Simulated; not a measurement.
Values are calculated unless marked as measured or tabulated.
Charge is removed step by step from the 7p up level of Mc, starting from [Rn] 5f14 6d10 7s2 7p(up 3, down 0). Code: a radial shooting solver on a logarithmic mesh with Libxc functionals. Model: scalar-relativistic Kohn-Sham, PBE, spin-polarised, spherical densities, point nucleus.

| removed (e) | E - E(0) (eV) | eigenvalue (eV) | E minus straight line (eV) |
|---|---|---|---|
| 0 | 0.000 | -4.770 | 0.000 |
| 0.1 | 0.507 | -5.371 | -0.283 |
| 0.2 | 1.074 | -5.981 | -0.505 |
| 0.3 | 1.702 | -6.601 | -0.666 |
| 0.4 | 2.393 | -7.230 | -0.765 |
| 0.5 | 3.147 | -7.867 | -0.800 |
| 0.6 | 3.966 | -8.512 | -0.771 |
| 0.7 | 4.849 | -9.166 | -0.678 |
| 0.8 | 5.798 | -9.826 | -0.518 |
| 0.9 | 6.813 | -10.494 | -0.293 |
| 1 | 7.895 | -11.168 | 0.000 |

Removing the whole electron costs 7.895 eV by Delta-SCF, against 4.770 eV from minus the eigenvalue at the starting occupation. Slater's transition state (half an electron removed) gives 7.867 eV. Integrating minus the eigenvalue over the occupation (Janak's theorem) gives 7.901 eV. In this scalar-relativistic scheme the density is built from large components alone, so the theorem holds only approximately. The mean slope of the eigenvalue, de/dn, is 6.40 eV per electron.

Time and hardware: 11 timed runs behind this took 0.42 to 0.45 s of wall time each (median 0.44 s), on one thread (processor not recorded).
